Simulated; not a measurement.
Results of a calculation; reference values are marked as such.
Q: Numerical settings for the curium ion Cm2+, [Rn] 5f8. Level of theory: scalar-relativistic Kohn-Sham, PBEsol, spin-polarised, spherical densities, finite nucleus; open shells are filled with parallel spins first (spin-orbit coupling, left out, can overturn this in heavy ions); Fermi nuclear charge, rms radius 5.8153 fm (a radial shooting solver on a logarithmic mesh with Libxc functionals). The defaults (mesh step 0.008 in ln r, mesh end at 40 bohr or more with all orbitals vanishing there, Anderson mixing 0.5 over 9 steps, residual threshold near 1e-9 with the energy settled to 1e-9 hartree or 1e-11 of itself, here a cap of 76 iterations) give E = -31191.482 hartree and 5f at -14.877 eV in 16 iterations. Times are rough (one thread of a shared host). One setting is changed at a time: mesh step in ln r 0.005; mesh step in ln r 0.03; mesh step in ln r 0.02; mesh end (bohr) 5; mesh end (bohr) 20; residual threshold 0.001; residual threshold 0.01; mixing 0.2; linear mixing, mixing 0.8; linear mixing, mixing 1; mixing history 2; iteration cap 5. Which runs fail to converge, and which converge to a wrong energy?

A: Not converged within the cap: linear mixing, mixing 0.8; linear mixing, mixing 1; iteration cap 5. Settings that end as converged yet miss the energy by more than 1 mhartree: mesh end (bohr) 5 (+0.00902 hartree).

Run times: 13 timed runs behind this (3 unconverged or failed) lasted 0.09 to 4 s of wall time each (median 0.29 s), on one thread of Intel Xeon 6975P-C. The machines were shared, so the times are rough.
